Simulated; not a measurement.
Basis sets compared for `CCCCCCCCCCCCCC`. Charge 0, multiplicity 1. Geometry PBE-D4/def2-SVP. The program on 2 threads of AMD EPYC 7R13 on a shared host and a share (18 GiB) of an NVIDIA H100 80GB HBM3; times are rough, and most runs start from earlier orbitals.

```xyz
44

C    -0.381    6.439    2.910
C    -0.823    5.804    1.591
C    -0.436    4.327    1.462
C    -0.869    3.693    0.136
C    -0.566    2.194    0.009
C     0.927    1.843    0.012
C     1.237    0.369   -0.282
C     0.712   -0.616    0.771
C     1.160   -2.068    0.565
C     0.645   -2.726   -0.721
C     1.039   -4.201   -0.846
C     0.634   -4.865   -2.170
C    -0.872   -4.872   -2.480
C    -1.729   -5.588   -1.434
H     0.721    6.389    3.033
H    -0.676    7.506    2.975
H    -0.831    5.915    3.780
H    -1.926    5.903    1.478
H    -0.385    6.370    0.739
H     0.665    4.231    1.588
H    -0.884    3.754    2.307
H    -0.383    4.238   -0.705
H    -1.962    3.852    0.005
H    -1.018    1.813   -0.935
H    -1.084    1.650    0.830
H     1.377    2.117    0.992
H     1.443    2.477   -0.743
H     2.339    0.241   -0.368
H     0.824    0.106   -1.282
H     1.047   -0.273    1.776
H    -0.400   -0.582    0.798
H     0.825   -2.677    1.434
H     2.273   -2.115    0.578
H     1.026   -2.174   -1.610
H    -0.463   -2.623   -0.757
H     0.609   -4.767    0.010
H     2.142   -4.289   -0.729
H     1.005   -5.914   -2.171
H     1.167   -4.356   -3.005
H    -1.234   -3.827   -2.603
H    -1.023   -5.353   -3.470
H    -1.387   -6.634   -1.280
H    -2.794   -5.628   -1.741
H    -1.692   -5.082   -0.448
```

Single mean-field runs in def2-TZVP are fitted with def2-universal-jkfit.

Binding counts from free atoms (C triplet, H doublet) in the same basis, without a counterpoise term.

| level | functions | energy (Eh) | HOMO (eV) | LUMO (eV) | binding per atom (eV) | wall time |
| --- | --- | --- | --- | --- | --- | --- |
| PBE-D4/def2-SVP | 346 | -550.4165 | -7.07 | 0.80 | 4.29 | 4.9 s |
| PBE0-D4/def2-SVP | 346 | -550.5389 | -8.45 | 1.65 | 4.26 | 9.5 s |

Task: Estimate the rows for PBE-D4/def2-TZVP (with forces), PBE0-D4/def2-TZVP.

Result: 
```tsv
level	functions	energy (Eh)	HOMO (eV)	LUMO (eV)	binding per atom (eV)	wall time
PBE-D4/def2-TZVP (with forces)	614	-551.0015	-7.12	0.26	4.25	8.5 s
PBE0-D4/def2-TZVP	614	-551.1083	-8.44	1.05	4.21	6.5 s
```
